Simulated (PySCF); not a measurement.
**Computed data sheet: `C[CH2][Ga]([CH2]C)([CH2]C)<-[O]=C(C)C` (Ga(OCMe2)Et3)**

Species: Ga(OCMe2)Et3, C9H21GaO.
Bonds: Ga1–O2, Ga1–C12, Ga1–C19, Ga1–C26, O2–C3, C3–C4, C3–C5, C12–C13, C19–C20, C26–C27. Hydrogens: H6, H7, H8 on C4; H9, H10, H11 on C5; H14, H15 on C12; H16, H17, H18 on C13; H21, H22 on C19; H23, H24, H25 on C20; H28, H29 on C26; H30, H31, H32 on C27.

**PBE0-D3(BJ)/def2-SVP geometry optimisation, gas phase (PySCF)**

| Property | Result |
| --- | --- |
| Point group | C1 |
| Rotational constants A, B, C | 0.885, 0.573, 0.545 GHz |

**PBE0/def2-SVPD ground state and vertical TDDFT (core frozen in the response) (PySCF)**

| Quantity | Value |
| --- | --- |
| Dipole moment | 5.59 D |
| HOMO energy | -6.15 eV |
| LUMO energy | -1.64 eV |
| HOMO–LUMO gap | 4.51 eV |
| Lowest singlet excitation | 3.54 eV (350 nm, f = 0.003) |
| Strongest line among the 15 lowest singlet transitions | S2 at 3.67 eV (337 nm, f = 0.017) |
| Lowest triplet excitation (Tamm–Dancoff) | 3.50 eV |
| Static isotropic polarisability | 145.3 au |
| Electronic spatial extent ⟨r²⟩ about the centre of nuclear charge | 2740 bohr² |

**B3LYP/pcSseg-1 (pcSseg-2 on Ga) ground state and GIAO shieldings, non-relativistic (PySCF)**

| Property | Result |
| --- | --- |
| 13C chemical shifts (computed TMS as zero) by class | 226.9 (C3), 31.8 (C4/C5), 12.8 (C13/C20/C27), 5.5 (C12/C19/C26) ppm |
| 1H chemical shifts (computed TMS as zero) by class | 2.34 (H6/H7/H8/H9/H10/H11), 1.11 (H16/H17/H18/H23/H24/H25/H30/H31/H32), 0.30 (H14/H15/H21/H22/H28/H29) ppm |
| Isotropic shieldings of nuclei other than C and H, by class | -254 (O2), 1275 (Ga1) ppm |

Monoisotopic mass (most abundant isotopes): 214.0848 u.

 With B = h/(8π²I), that is 505.379 GHz u Å² over I, the principal moments of inertia are 571.3, 882.0 and 927.5 u Å² (most abundant isotopes). The polarisability is 21.52 Å³ as a volume (1 au = 0.148185 Å³), or 1.27 au for each of the 114 electrons. S1 lies 0.97 eV below the HOMO–LUMO gap; its leading configuration is HOMO→LUMO, weight 0.99. The largest Löwdin shares of the HOMO are 0.31 on C19, 0.17 on Ga1, 0.15 on C12 and 0.07 on C20. The principal polarisabilities are 139.5, 140.5 and 155.7 au; their mean is the isotropic value. No computed singlet falls in the visible range (750 to 380 nm, 1.65 to 3.26 eV); S1 lies 0.28 eV above its blue end. The vertical singlet–triplet gap S1 − T1 is 0.04 eV (TDDFT singlet less Tamm–Dancoff triplet; S1: HOMO→LUMO, weight 0.99; T1: HOMO→LUMO, weight 0.95).

The calculation is non-relativistic and has no spin–orbit coupling, an omission that weighs most on gallium. Atoms bound to Ga lack the heavy atom's spin–orbit term in their shielding, so their NMR values are less reliable. NMR classes are plain means over equivalent atoms (diastereotopic ones count apart unless rotation or inversion swaps them), as if these changed places fast; in this geometry the members of some classes differ.

One conformer stands for the species.

Wall-clock times with 32 atoms in the input: B3LYP/pcSseg-1 Ga:pcSseg-2 NMR shielding, 50 s; TDDFT PBE0/def2-SVPD, 1.9 min; PBE0-D3(BJ)/def2-SVP geometry optimisation, 4.1 min. They ran on 2 threads of AMD EPYC 9R45. Each time covers all that its run computed. The hosts were shared with other jobs, which can slow a run.
